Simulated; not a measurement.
Nudged elastic band run: BClH$_{4}$O$_{2}$

Input file:

```yaml
crystal:
  periodic: [false, false, false]
  atoms:
    - { symbol: B, position_ang: [-0.18855, -0.733403, -0.18641] }
    - { symbol: O, position_ang: [-0.00699, -0.275085, 1.078082] }
    - { symbol: H, position_ang: [-0.832819, -0.085433, 1.534365] }
    - { symbol: O, position_ang: [0.858437, -1.064312, -0.964664] }
    - { symbol: H, position_ang: [1.697539, -0.935582, -0.506693] }
    - { symbol: Cl, position_ang: [-1.822439, -0.913865, -0.858868] }
    - { symbol: H, position_ang: [0.284636, 3.039976, 1.603722] }
    - { symbol: H, position_ang: [0.353088, 2.296605, 1.451165] }
basis:
  gaussian: { orbitals: def2-SVP }
hamiltonian:
  xc: pbe0
neb:
  order_check: false
  images: 5
  f_tol: 0.05
  max_iterations: 60
  max_displacement: 0.02
  optimiser: lbfgs
  final_atoms:
    - { symbol: B, position_ang: [0.08193312, 0.38602619, -0.19353968] }
    - { symbol: O, position_ang: [0.01899676, 0.16509318, 1.64140605] }
    - { symbol: H, position_ang: [-0.92354683, 0.00807837, 1.80524173] }
    - { symbol: O, position_ang: [1.24756843, -0.19199175, -0.60213101] }
    - { symbol: H, position_ang: [1.15975419, -1.14103292, -0.73615989] }
    - { symbol: Cl, position_ang: [-1.49195128, -0.50592666, -0.56806105] }
    - { symbol: H, position_ang: [0.01734626, 1.59399066, -0.24589315] }
    - { symbol: H, position_ang: [0.23280136, 1.01466394, 2.049836] }
  initial_path:
    images:
      - { positions_ang: [[-0.18855, -0.733403, -0.18641], [-0.00699, -0.275085, 1.078082], [-0.832819, -0.085433, 1.534365], [0.858437, -1.064312, -0.964664], [1.697539, -0.935582, -0.506693], [-1.822439, -0.913865, -0.858868], [0.284636, 3.039976, 1.603722], [0.353088, 2.296605, 1.451165]] }
      - { positions_ang: [[-0.12834451, -0.50659326, -0.11499577], [0.00633129, -0.12001834, 1.30888275], [-0.84400462, -0.07217358, 1.74455668], [0.97109738, -0.75803312, -0.87629385], [1.63150865, -0.99320228, -0.5807224], [-1.76158321, -0.67186032, -0.85734622], [0.20959063, 2.49699488, 1.16798372], [0.25830638, 1.953787, 1.35863408]] }
      - { positions_ang: [[-0.06813901, -0.27978351, -0.04358153], [0.01965257, 0.03504832, 1.5396835], [-0.85519023, -0.05891416, 1.95474836], [1.08375776, -0.45175424, -0.7879237], [1.56547831, -1.05082255, -0.65475179], [-1.70072742, -0.42985563, -0.85582445], [0.13454525, 1.95401377, 0.73224545], [0.16352476, 1.61096901, 1.26610316]] }
      - { positions_ang: [[-0.00793352, -0.05297377, 0.0278327], [0.03297386, 0.19011498, 1.77048425], [-0.86637585, -0.04565473, 2.16494005], [1.19641814, -0.14547537, -0.69955354], [1.49944796, -1.10844283, -0.72878119], [-1.63987162, -0.18785095, -0.85430267], [0.05949988, 1.41103265, 0.29650717], [0.06874314, 1.26815101, 1.17357223]] }
      - { positions_ang: [[0.02202203, 0.09335955, -0.04595809], [0.02831482, 0.18177438, 1.72745819], [-0.88543284, -0.0277437, 2.04504061], [1.21346824, -0.16098083, -0.66707937], [1.3862167, -1.11930619, -0.73124076], [-1.59056484, -0.29387619, -0.7588888], [0.04544867, 1.47201865, 0.11570706], [0.12342922, 1.18365532, 1.46566016]] }
      - { positions_ang: [[0.05197757, 0.23969287, -0.11974889], [0.02365579, 0.17343378, 1.68443212], [-0.90448984, -0.00983267, 1.92514117], [1.23051833, -0.17648629, -0.63460519], [1.27298544, -1.13016955, -0.73370032], [-1.54125806, -0.39990143, -0.66347493], [0.03139747, 1.53300465, -0.06509305], [0.17811529, 1.09915963, 1.75774808]] }
      - { positions_ang: [[0.08193312, 0.38602619, -0.19353968], [0.01899676, 0.16509318, 1.64140605], [-0.92354683, 0.00807837, 1.80524173], [1.24756843, -0.19199175, -0.60213101], [1.15975419, -1.14103292, -0.73615989], [-1.49195128, -0.50592666, -0.56806105], [0.01734626, 1.59399066, -0.24589315], [0.23280136, 1.01466394, 2.049836]] }
```

Command:

```bash
$ dft run input.yaml --threads 1 --pin off --max-ram 2048MiB --backend cpu --events-out ev --progress --plain --runs-dir out
```

Output, in part (warnings, iteration lines):

```
NEB end point (image 0): max|allowed force component| = 2.362e-2 eV/Å (the criterion of neb.relax_end_points is 1.000e-2)
NEB end point (image 6): max|allowed force component| = 1.902e-2 eV/Å (the criterion of neb.relax_end_points is 1.000e-2)
NEB iter   1: max|band force component| = 2.056e1 eV/Å  barrier→ = 4.0475 eV  barrier← = 3.1027 eV  Δτ_max = 0.0200 Å  (177 SCF iters)
NEB iter   2: max|band force component| = 1.399e1 eV/Å  barrier→ = 3.6273 eV  barrier← = 2.6825 eV  Δτ_max = 0.0200 Å  (133 SCF iters)
NEB iter   3: max|band force component| = 9.264e0 eV/Å  barrier→ = 3.5212 eV  barrier← = 2.5764 eV  Δτ_max = 0.0200 Å  (154 SCF iters)
NEB iter   4: max|band force component| = 5.545e0 eV/Å  barrier→ = 3.3760 eV  barrier← = 2.4311 eV  Δτ_max = 0.0200 Å  (152 SCF iters)
NEB iter   5: max|band force component| = 3.524e0 eV/Å  barrier→ = 3.2504 eV  barrier← = 2.3056 eV  Δτ_max = 0.0200 Å  (152 SCF iters)
NEB iter   6: max|band force component| = 2.797e0 eV/Å  barrier→ = 3.1395 eV  barrier← = 2.1947 eV  Δτ_max = 0.0200 Å  (153 SCF iters)
NEB iter   7: max|band force component| = 2.632e0 eV/Å  barrier→ = 3.0295 eV  barrier← = 2.0847 eV  Δτ_max = 0.0200 Å  (148 SCF iters)
NEB iter   8: max|band force component| = 2.520e0 eV/Å  barrier→ = 2.9139 eV  barrier← = 1.9691 eV  Δτ_max = 0.0200 Å  (145 SCF iters)
NEB iter   9: max|band force component| = 2.421e0 eV/Å  barrier→ = 2.8012 eV  barrier← = 1.8564 eV  Δτ_max = 0.0200 Å  (146 SCF iters)
NEB iter  10: max|band force component| = 2.330e0 eV/Å  barrier→ = 2.6897 eV  barrier← = 1.7448 eV  Δτ_max = 0.0200 Å  (131 SCF iters)
NEB iter  11: max|band force component| = 2.240e0 eV/Å  barrier→ = 2.5783 eV  barrier← = 1.6335 eV  Δτ_max = 0.0200 Å  (131 SCF iters)
NEB iter  12: max|band force component| = 2.149e0 eV/Å  barrier→ = 2.4670 eV  barrier← = 1.5222 eV  Δτ_max = 0.0200 Å  (131 SCF iters)
NEB iter  13: max|band force component| = 2.051e0 eV/Å  barrier→ = 2.3561 eV  barrier← = 1.4112 eV  Δτ_max = 0.0200 Å  (131 SCF iters)
NEB iter  14: max|band force component| = 1.944e0 eV/Å  barrier→ = 2.2463 eV  barrier← = 1.3015 eV  Δτ_max = 0.0200 Å  (130 SCF iters)
NEB iter  15: max|band force component| = 1.824e0 eV/Å  barrier→ = 2.1386 eV  barrier← = 1.1938 eV  Δτ_max = 0.0200 Å  (131 SCF iters)
NEB iter  16: max|band force component| = 1.693e0 eV/Å  barrier→ = 2.0336 eV  barrier← = 1.0888 eV  Δτ_max = 0.0200 Å  (131 SCF iters)
NEB iter  17: max|band force component| = 1.551e0 eV/Å  barrier→ = 1.9309 eV  barrier← = 0.9861 eV  Δτ_max = 0.0200 Å  (129 SCF iters)
NEB iter  18: max|band force component| = 1.404e0 eV/Å  barrier→ = 1.8313 eV  barrier← = 0.8865 eV  Δτ_max = 0.0200 Å  (130 SCF iters)
NEB iter  19: max|band force component| = 1.259e0 eV/Å  barrier→ = 1.7531 eV  barrier← = 0.8082 eV  Δτ_max = 0.0200 Å  (136 SCF iters)
NEB iter  20: max|band force component| = 1.130e0 eV/Å  barrier→ = 1.7653 eV  barrier← = 0.8205 eV  Δτ_max = 0.0200 Å  (144 SCF iters)
NEB iter  21: max|band force component| = 1.005e0 eV/Å  barrier→ = 1.7794 eV  barrier← = 0.8346 eV  Δτ_max = 0.0200 Å  (136 SCF iters)
NEB iter  22: max|band force component| = 8.767e-1 eV/Å  barrier→ = 1.8011 eV  barrier← = 0.8562 eV  Δτ_max = 0.0200 Å  (135 SCF iters)
NEB iter  23: max|band force component| = 7.740e-1 eV/Å  barrier→ = 1.8246 eV  barrier← = 0.8798 eV  Δτ_max = 0.0200 Å  (143 SCF iters)
NEB iter  24: max|band force component| = 6.824e-1 eV/Å  barrier→ = 1.8513 eV  barrier← = 0.9065 eV  Δτ_max = 0.0200 Å  (144 SCF iters)
NEB iter  25: max|band force component| = 5.607e-1 eV/Å  barrier→ = 1.8845 eV  barrier← = 0.9396 eV  Δτ_max = 0.0200 Å  (144 SCF iters)
NEB iter  26: max|band force component| = 5.369e-1 eV/Å  barrier→ = 1.9178 eV  barrier← = 0.9729 eV  Δτ_max = 0.0200 Å  (143 SCF iters)
NEB iter  27: max|band force component| = 5.099e-1 eV/Å  barrier→ = 1.9518 eV  barrier← = 1.0069 eV  Δτ_max = 0.0200 Å  (143 SCF iters)
NEB iter  28: max|band force component| = 1.112e0 eV/Å  barrier→ = 1.9861 eV  barrier← = 1.0413 eV  CI = image 4  Δτ_max = 0.0174 Å  (144 SCF iters)
NEB iter  29: max|band force component| = 1.015e0 eV/Å  barrier→ = 2.0202 eV  barrier← = 1.0753 eV  CI = image 4  Δτ_max = 0.0200 Å  (144 SCF iters)
NEB iter  30: max|band force component| = 8.549e-1 eV/Å  barrier→ = 2.0526 eV  barrier← = 1.1078 eV  CI = image 4  Δτ_max = 0.0200 Å  (131 SCF iters)
NEB iter  31: max|band force component| = 6.545e-1 eV/Å  barrier→ = 2.0761 eV  barrier← = 1.1312 eV  CI = image 4  Δτ_max = 0.0200 Å  (129 SCF iters)
NEB iter  32: max|band force component| = 5.889e-1 eV/Å  barrier→ = 2.0882 eV  barrier← = 1.1434 eV  CI = image 4  Δτ_max = 0.0200 Å  (138 SCF iters)
NEB iter  33: max|band force component| = 6.256e-1 eV/Å  barrier→ = 2.0905 eV  barrier← = 1.1457 eV  CI = image 4  Δτ_max = 0.0092 Å  (144 SCF iters)
NEB iter  34: max|band force component| = 5.373e-1 eV/Å  barrier→ = 2.0873 eV  barrier← = 1.1425 eV  CI = image 4  Δτ_max = 0.0119 Å  (141 SCF iters)
NEB iter  35: max|band force component| = 6.168e-1 eV/Å  barrier→ = 2.0830 eV  barrier← = 1.1382 eV  CI = image 4  Δτ_max = 0.0109 Å  (125 SCF iters)
NEB iter  36: max|band force component| = 4.647e-1 eV/Å  barrier→ = 2.0800 eV  barrier← = 1.1352 eV  CI = image 4  Δτ_max = 0.0084 Å  (129 SCF iters)
NEB iter  37: max|band force component| = 4.707e-1 eV/Å  barrier→ = 2.0768 eV  barrier← = 1.1320 eV  CI = image 4  Δτ_max = 0.0067 Å  (116 SCF iters)
NEB iter  38: max|band force component| = 4.262e-1 eV/Å  barrier→ = 2.0744 eV  barrier← = 1.1295 eV  CI = image 4  Δτ_max = 0.0123 Å  (129 SCF iters)
NEB iter  39: max|band force component| = 6.005e-1 eV/Å  barrier→ = 2.0703 eV  barrier← = 1.1254 eV  CI = image 4  Δτ_max = 0.0109 Å  (123 SCF iters)
NEB iter  40: max|band force component| = 4.296e-1 eV/Å  barrier→ = 2.0683 eV  barrier← = 1.1235 eV  CI = image 4  Δτ_max = 0.0046 Å  (127 SCF iters)
NEB iter  41: max|band force component| = 3.448e-1 eV/Å  barrier→ = 2.0668 eV  barrier← = 1.1220 eV  CI = image 4  Δτ_max = 0.0200 Å  (110 SCF iters)
NEB iter  42: max|band force component| = 2.876e-1 eV/Å  barrier→ = 2.0610 eV  barrier← = 1.1162 eV  CI = image 4  Δτ_max = 0.0200 Å  (144 SCF iters)
NEB iter  43: max|band force component| = 2.215e-1 eV/Å  barrier→ = 2.0562 eV  barrier← = 1.1114 eV  CI = image 4  Δτ_max = 0.0200 Å  (137 SCF iters)
NEB iter  44: max|band force component| = 2.746e-1 eV/Å  barrier→ = 2.0522 eV  barrier← = 1.1074 eV  CI = image 4  Δτ_max = 0.0043 Å  (144 SCF iters)
NEB iter  45: max|band force component| = 1.761e-1 eV/Å  barrier→ = 2.0517 eV  barrier← = 1.1069 eV  CI = image 4  Δτ_max = 0.0056 Å  (121 SCF iters)
NEB iter  46: max|band force component| = 2.953e-1 eV/Å  barrier→ = 2.0508 eV  barrier← = 1.1060 eV  CI = image 4  Δτ_max = 0.0047 Å  (113 SCF iters)
NEB iter  47: max|band force component| = 1.742e-1 eV/Å  barrier→ = 2.0503 eV  barrier← = 1.1055 eV  CI = image 4  Δτ_max = 0.0041 Å  (117 SCF iters)
NEB iter  48: max|band force component| = 2.909e-1 eV/Å  barrier→ = 2.0497 eV  barrier← = 1.1048 eV  CI = image 4  Δτ_max = 0.0045 Å  (113 SCF iters)
NEB iter  49: max|band force component| = 1.615e-1 eV/Å  barrier→ = 2.0493 eV  barrier← = 1.1045 eV  CI = image 4  Δτ_max = 0.0035 Å  (119 SCF iters)
NEB iter  50: max|band force component| = 2.249e-1 eV/Å  barrier→ = 2.0488 eV  barrier← = 1.1039 eV  CI = image 4  Δτ_max = 0.0036 Å  (109 SCF iters)
NEB iter  51: max|band force component| = 1.619e-1 eV/Å  barrier→ = 2.0484 eV  barrier← = 1.1036 eV  CI = image 4  Δτ_max = 0.0046 Å  (111 SCF iters)
NEB iter  52: max|band force component| = 3.036e-1 eV/Å  barrier→ = 2.0478 eV  barrier← = 1.1030 eV  CI = image 4  Δτ_max = 0.0047 Å  (116 SCF iters)
NEB iter  53: max|band force component| = 1.743e-1 eV/Å  barrier→ = 2.0475 eV  barrier← = 1.1027 eV  CI = image 4  Δτ_max = 0.0025 Å  (116 SCF iters)
NEB iter  54: max|band force component| = 1.705e-1 eV/Å  barrier→ = 2.0472 eV  barrier← = 1.1024 eV  CI = image 4  Δτ_max = 0.0200 Å  (107 SCF iters)
NEB iter  55: max|band force component| = 2.530e-1 eV/Å  barrier→ = 2.0451 eV  barrier← = 1.1003 eV  CI = image 4  Δτ_max = 0.0040 Å  (143 SCF iters)
NEB iter  56: max|band force component| = 1.348e-1 eV/Å  barrier→ = 2.0449 eV  barrier← = 1.1001 eV  CI = image 4  Δτ_max = 0.0037 Å  (110 SCF iters)
NEB iter  57: max|band force component| = 1.889e-1 eV/Å  barrier→ = 2.0447 eV  barrier← = 1.0999 eV  CI = image 4  Δτ_max = 0.0029 Å  (108 SCF iters)
NEB iter  58: max|band force component| = 1.408e-1 eV/Å  barrier→ = 2.0445 eV  barrier← = 1.0997 eV  CI = image 4  Δτ_max = 0.0059 Å  (107 SCF iters)
NEB iter  59: max|band force component| = 2.137e-1 eV/Å  barrier→ = 2.0442 eV  barrier← = 1.0993 eV  CI = image 4  Δτ_max = 0.0033 Å  (116 SCF iters)
NEB iter  60: max|band force component| = 1.445e-1 eV/Å  barrier→ = 2.0440 eV  barrier← = 1.0992 eV  CI = image 4  Δτ_max = 0.0047 Å  (109 SCF iters)
Error: NEB band did not converge after 60 iterations: max|band force component| = 1.44e-1 eV/Å (threshold 5.0e-2); raise `neb.max_iterations` in a new run, which can start from the last band evaluated (`neb.initial_path`, with `crystal.atoms` and `neb.final_atoms` set to its first and last images), …
```

The run ended unconverged. The band didn't meet its force threshold, so its energies are provisional: the largest band force was still 0.14 eV/Å, and over the last iterations the top stayed at 2.04 eV. The orbitals stay closed-shell, which can raise the energy where a bond breaks towards radicals; this wasn't checked here.

Final band (atoms are numbered from 1 in the order of the input):

```tsv
image	path coordinate (Å)	energy (kJ/mol)	H7–H8 (Å)	B1–H7 (Å)	O2–H8 (Å)
0	0.00	0.0	0.76	4.20	2.62
1	0.96	2.4	0.76	3.46	2.34
2	1.93	11.0	0.76	2.70	2.36
3	2.90	55.8	0.76	2.20	2.16
4	3.84	197.2	1.03	1.37	1.27
5	4.44	113.1	1.69	1.23	0.98
6	5.04	91.2	2.38	1.21	0.97
```

Time of the run: 6.7 min on 1 thread of Intel(R) Xeon(R) 6975P-C (Granite Rapids), with other jobs on the host, peak memory 0.16 GiB.
